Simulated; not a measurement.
Results of a calculation; reference values are marked as such.
Rg I, configuration [Rn] 5f14 6d10 7s1 (a chosen configuration; the ground configuration is not known). Code: a radial shooting solver on a logarithmic mesh with Libxc functionals. Model: scalar-relativistic Kohn-Sham, SCAN, spin-polarised, spherical densities, finite nucleus; open shells are filled with parallel spins first (spin-orbit coupling, left out, can overturn this in heavy ions); meta-GGA in the generalised Kohn-Sham scheme; Fermi nuclear charge, rms radius 6.05 fm (estimated from 0.836 A^(1/3) + 0.57 fm).

Normalised radial functions P(r) = r R(r), r in bohr:

r         5f down  6p down
0.002518   0.0000   0.0226
0.00344    0.0000   0.0354
0.0047     0.0000   0.0547
0.006421   0.0001   0.0824
0.008772   0.0003   0.1198
0.01198    0.0010   0.1648
0.01637    0.0031   0.2077
0.02237    0.0088   0.2267
0.03056    0.0238   0.1870
0.04174    0.0603   0.0573
0.05703    0.1403  -0.1449
0.07791    0.2893  -0.2983
0.1064     0.5068  -0.2124
0.1454     0.7105   0.1479
0.1986     0.6988   0.4183
0.2714     0.2727   0.1347
0.3708    -0.5004  -0.4710
0.5065    -1.1654  -0.4885
0.692     -1.2769   0.3024
0.9453    -0.9067   1.0230
1.291     -0.4420   1.0010
1.764     -0.1480   0.5402
2.41      -0.0331   0.1781
3.293     -0.0044   0.0333
4.499     -0.0003   0.0030
6.146     0.0000   0.0001
8.396     0.0000   0.0000

5f down: eigenvalue -63.461 eV, 1 radial node at r = 0.306 bohr, <r> = 0.729 bohr, 90 % of the charge inside 1.10 bohr. 6p down: eigenvalue -56.389 eV, 4 radial nodes at r = 0.0459, 0.130, 0.291, 0.626 bohr, <r> = 1.20 bohr, 90 % of the charge inside 1.72 bohr.

Empty levels of this run are not shown, since the potential may be unsettled where no density lies.

The calculation behind this took 0.49 s on one thread (processor not recorded).
